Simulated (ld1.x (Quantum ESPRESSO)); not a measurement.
# How hard is this plutonium (Pu) ultrasoft potential?

```
Element                 : Pu (Z = 94)
Generator               : ld1.x (Quantum ESPRESSO) 7.5
Type                    : ultrasoft
Functional              : revPBE
Relativity              : scalar-relativistic
Frozen core             : [Xe] 4f14 5d10
Valence charge          : 16
Reference configuration : 5f6 6s2 6p6 6d0 7s0 7p0 (charge +2)
Partial waves           : 6s (bound): rcut 2.05, rcutus 2.55 bohr; 7s (bound, empty): rcut 2.05, rcutus 2.55 bohr; 6p (bound): rcut 2.25, rcutus 2.50 bohr; 7p (bound, empty): rcut 2.25, rcutus 2.50 bohr; 6d (bound, empty): rcut 2.65, rcutus 3.10 bohr; 6d channel at 2.65 Ry: rcut 2.65, rcutus 3.10 bohr; 5f (bound): rcut 1.50, rcutus 1.60 bohr; 5f channel at 4 Ry: rcut 1.50, rcutus 1.60 bohr
Local potential         : all-electron potential smoothed inside 2.80 bohr (lloc = -2)
Core correction         : Bessel-smoothed model core inside 1.10 bohr
Augmentation charge     : PSQ, inside the norm-conserving radii
```

The pseudo-atom Hamiltonian at the reference potential is diagonalised in spherical Bessel functions j_l(qr) that vanish at 20 bohr, with q² up to the cutoff. All-electron valence levels (Ry): 6s -4.5827, 7s -1.0679, 6p -2.6227, 7p -0.7199, 6d -0.9600, 5f -1.1135.

Task: How do the lowest levels (Ry) of each channel move with the cutoff, and are there ghosts?

Result:

```
cutoff (Ry)     s #1     s #2     p #1     p #2     p #3     d #1     f #1     f #2  Σ f·Δε (mRy)
          8  -4.5807  -1.0376  -2.5979  -0.6981  -0.3185  -0.9554  -0.3265  -0.1803        4875.8
         18  -4.5826  -1.0678  -2.6224  -0.7191  -0.3265  -0.9600  -0.3414  -0.1909        4634.6
         30  -4.5827  -1.0680  -2.6227  -0.7199  -0.3268  -0.9600  -0.8779  -0.2978        1414.4
         50  -4.5827  -1.0680  -2.6227  -0.7199  -0.3268  -0.9600  -1.1112  -0.3037          14.2
         70  -4.5827  -1.0680  -2.6227  -0.7199  -0.3268  -0.9600  -1.1127  -0.3037           5.2
        110  -4.5827  -1.0680  -2.6227  -0.7199  -0.3268  -0.9600  -1.1135  -0.3038           0.5
        400  -4.5827  -1.0680  -2.6227  -0.7199  -0.3268  -0.9600  -1.1136  -0.3038           0.0
```

Result: no extra level below or beside the all-electron valence levels (s, p, d, f tested); 10 mRy is reached at 55 Ry and 1 mRy at 90 Ry.

The calculation behind this took 3.5 s (wall time) on one thread (processor not recorded).
